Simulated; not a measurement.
Reactions of BClFGaH$_{2}$S (`[F][GaH][B](S)Cl`).

Gas-phase electronic energies from the program, PBE0-D4/def2-TZVP geometries. CCSD(T)/CBS is the MP2 limit (def2-TZVPP, def2-QZVPP) plus CCSD(T) − MP2 in def2-TZVPP, frozen cores. This one scheme is used for every species, atoms too. For atomizations the MP2-based limit and the directly extrapolated one differ by several kJ/mol either way, and by 10 to 25 for some Ge, Se and Sn compounds, so smaller differences from it don't rank the levels. No spin–orbit coupling; open shells (•) take unrestricted orbitals. Spin–orbit coupling would lower the free atoms: a little for B, Cl, F, S; clearly for Ga. For Br, Ga outer-core shells are correlated without core-valence functions, so the limit isn't a true one: a few kJ/mol of doubt a bond, and 10 to 20 or more in all where bonds break to atoms. Scalar relativity is left out up to krypton. Each species was taken in one conformer, which may not be the lowest.

(1) Order these by ΔE at CCSD(T)/CBS, lowest first. (Best estimate.)
A. `[F][GaH][B](S)Cl` + HBr → `[F][GaH][Br]` + `SBCl`
B. `[F][GaH][B](S)Cl` + HCl → `[F][GaH][Cl]` + `SBCl`
C. `[F][GaH][B](S)Cl` + `C=[CH][GaH2]` → `C=[C]([GaH2])[GaH][F]` + `SBCl`
D. `[F][GaH][B](S)Cl` + HCl → `SB(Cl)Cl` + `[F][GaH2]`
E. `[F][GaH][B](S)Cl` + `BNCC` → `B[NH][GaH][F]` + `CCB(S)Cl`
F. `[F][GaH][B](S)Cl` → B• + Cl• + F• + Ga• + 2 H• + S•
G. `[F][GaH][B](S)Cl` + `C=C(F)F` → `C=C(F)B(S)Cl` + `[F][GaH][F]`

Largest T1 diagnostic: 0.015, for `[F][GaH][B](S)Cl`.

Answers

(1) G (-160.2 kJ/mol), A (-128.2 kJ/mol), B (-117.2 kJ/mol), E (-105.7 kJ/mol), D (-68.3 kJ/mol), C (-8.9 kJ/mol), F (+2197.3 kJ/mol).

Wall-clock times of runs on species here (2 to 12 atoms): PBE0-D4/def2-TZVPP single point (16 runs), 0.2 to 6.5 s each on 2 to 4 threads; PBE0-D4/def2-TZVP vibrational analysis (15 runs), 1.5 s to 2.9 min each on 2 to 4 threads, plus one NVIDIA H100 GPU for one of the runs. They ran on various AMD EPYC and Arm Neoverse processors (where recorded). Some hosts and some GPUs were shared, so the times are rough. The program was a development build.
